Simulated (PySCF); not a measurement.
Electron affinity of Ra by level of theory

Ra⁻ [Rn] 6d1 7s2 (2D) → Ra [Rn] 7s2 (1S), as a difference of total energies. Computed with PySCF 2.14 in aug-cc-pwCVTZ-X2C (12s11p9d5f, 125 functions), with the spin-free X2C one-electron Hamiltonian (Gaussian nucleus). Correlated levels: valence and next inner shell: [Xe] 4f14 5d10 frozen. The calculations carry no spin-orbit coupling.

| method | electron affinity (eV) |
| --- | --- |
| UHF | -0.694 |
| MP2 (valence and next inner shell) | -0.624 |
| SCS-MP2 (valence and next inner shell) | -0.635 |
| CCSD (valence and next inner shell) | -0.564 |
| CCSD(T) (valence and next inner shell) | -0.539 |

The configuration of this anion was assumed by filling the next shell in order. It is not the known or likely ground configuration (Ca⁻, Sr⁻ and Ba⁻, for instance, bind a p electron), so these values are not the electron affinity of the element.

A negative affinity means that the anion lies above the atom at that level of theory.

The coupled-cluster amplitudes are large for Ra⁻ (T1 above 0.03 or a double amplitude above 0.15), so a single reference is strained.
